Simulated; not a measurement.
A geometry optimisation was started from the structure below. [Cl4HSi2]+ (intended: bonds 4 Cl–Si, 1 H–Si, 1 Si–Si), flat 2D drawing taken as the geometry.

```xyz
7

Cl    -2.2109     1.8734     0.0000
Si    -1.1792     0.0863     0.0000
Cl    -2.2109    -1.7008     0.0000
Si     0.8844     0.0863     0.0000
Cl     2.9479     0.0863     0.0000
Cl     0.8844    -1.9772     0.0000
H      0.8844     1.5458     0.0000
```
Charge +1, spin multiplicity 1.

Question: Describe the outcome of relaxing it with PBE0/def2-TZVP, restricted.

Answer: After 33 energy evaluations the energy has fallen by 199.2 kJ/mol and it ends as a complex of Cl2HSi + Cl2Si (closest contact Si2···H7 2.4 Å, total charge +1). Against the intended bonding: No longer counted as bonds: Si2–Si4 (2.06 → 3.96 Å). The end point (C2v): very flat minimum (lowest mode 3i cm⁻¹; its symmetry is not resolved).

Final geometry:
```xyz
7

Cl    -2.8305     2.2241    -0.0036
Si    -1.9474     0.3942     0.0004
Cl    -3.4573    -0.9657     0.0045
Si     1.9362    -0.3879    -0.0002
Cl     3.2694     1.0554     0.0034
Cl     2.5978    -2.2381    -0.0048
H      0.4319    -0.0819     0.0002
```

Another start of this set ends 171.0 kJ/mol lower at this level (the intended structure, bonds 4 Cl–Si, 1 H–Si, 1 Si–Si; C1). Which piece holds the charge is not read from the run. Distances between the pieces and their soft modes are only loosely converged. Bonds are judged by distance (1.2 times the sum of covalent radii, 1.32 for bridging hydrogen, 1.5 where pieces are held stiffly; atoms across a flat four-ring of two O, N, S or halogen bridges, and doubly bridged s-block atoms, are not joined).
